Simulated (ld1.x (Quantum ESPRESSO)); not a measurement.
# Scattering properties, RRKJ potential for plutonium

ld1.x (Quantum ESPRESSO) 7.5 input, shortened:

```
&input
   title='Pu', zed=94., rel=1, dft='PBE', iswitch=3,
   config='[Rn] 5f5 6d1 7s2 7p0'
 /
 &inputp
   pseudotype=2, tm=.false., lloc=2,
   nlcc=.false.
 /
4
6S  1  0   2.00   0.00  3.16  3.16  0.0
6P  2  1   6.00   0.00  2.90  2.90  0.0
5F  4  3   5.00   0.00  2.04  2.04  0.0
6D  3  2   1.00   0.00  4.76  4.76  0.0
 &test
   configts(1)='5f5 6s2 6p6 6d1 7s2 7p0'
 /
```

Occupied shells without a wave of their own: 7s. They enter only through the test configuration that unscreens the potential.

The phase is arctan(r·u′/u) with u = r·R(r), unwrapped; energies in Ry, scanned from -6 to 5 Ry. A pole is an energy at which the radial function vanishes at the test radius. The pseudo phase is shifted by a multiple of π to meet the all-electron one at the reference energy, and phase errors are pseudo minus all-electron; the curves can meet again beyond the range given. Levels narrower than the energy grid can be missing from the lists of poles. n/a: not evaluated, since a narrow level or a reset projector energy made the automatic matching unsafe.

Question: For each channel, where are the poles, and over which energies does the pseudopotential scatter like the atom?

Answer:

| channel | radius (bohr) | reference energy (Ry) | poles, all-electron | poles, pseudo | unbroken range about the reference energy with phases within 0.05 rad | phase error 1 Ry above the reference energy (rad) |
| --- | --- | --- | --- | --- | --- | --- |
| s | 5.14 | -3.82 | -0.10, 1.95 | -0.37, 1.50, 4.13 | below -0.8 | -0.000 |
| p | 5.14 | -1.81 | 0.48, 2.79 | 0.37, 2.49 | n/a | n/a |
| d | 5.14 | -0.16 | -0.07, 1.48, 4.10 | -0.10, 1.56, 4.05 | not even at the reference energy | +0.070 |
| f | 5.14 | -0.38 | -0.36, 1.16, 3.14 | -0.41, 1.14, 3.28 | not even at the reference energy | -0.036 |

An occupied level of the Bessel-basis test differs from the generator's by 0.04 Ry, so cutoffs and ghosts were not judged. The potential misses its own reference levels by up to 2.1 eV, so it is not fit for use.

Phases in the p channel:

| E (Ry) | all-electron | pseudo |
| --- | --- | --- |
| -6.00 | 1.490 | 4.631 |
| -5.74 | 1.488 | 4.630 |
| -5.48 | 1.486 | 4.628 |
| -5.22 | 1.484 | 4.625 |
| -4.96 | 1.482 | 4.623 |
| -4.70 | 1.479 | 4.620 |
| -4.44 | 1.476 | 4.618 |
| -4.18 | 1.473 | 4.614 |
| -3.92 | 1.470 | 4.611 |
| -3.66 | 1.466 | 4.607 |
| -3.40 | 1.462 | 4.603 |
| -3.14 | 1.457 | 4.598 |
| -2.88 | 1.451 | 4.593 |
| -2.62 | 1.445 | 4.586 |
| -2.36 | 1.437 | 4.578 |
| -2.10 | 1.428 | 4.569 |
| -1.84 | 1.403 | 1.440 |
| -1.58 | 1.405 | 1.404 |
| -1.32 | 1.385 | 1.384 |
| -1.06 | 1.357 | 1.356 |
| -0.80 | 1.313 | 1.310 |
| -0.54 | 1.225 | 1.216 |
| -0.28 | 0.949 | 0.890 |
| -0.02 | -0.711 | -0.954 |
| 0.24 | -1.423 | -1.489 |
| 0.50 | -1.581 | -1.635 |
| 0.76 | -1.675 | -1.752 |
| 1.02 | -1.784 | -1.978 |
| 1.28 | -2.042 | -3.250 |
| 1.54 | -3.511 | -4.370 |
| 1.80 | -4.398 | -4.563 |
| 2.06 | -4.568 | -4.641 |
| 2.32 | -4.641 | -4.688 |
| 2.58 | -4.685 | -4.724 |
| 2.84 | -4.718 | -4.758 |
| 3.10 | -4.749 | -4.797 |
| 3.36 | -4.782 | -4.853 |
| 3.62 | -4.827 | -4.970 |
| 3.88 | -4.905 | -5.500 |
| 4.14 | -5.124 | -7.343 |
| 4.40 | -6.622 | -7.654 |
| 4.66 | -7.545 | -7.744 |
| 4.92 | -7.699 | -7.789 |

The calculation behind this took 5.3 s (wall time) on one thread (processor not recorded).
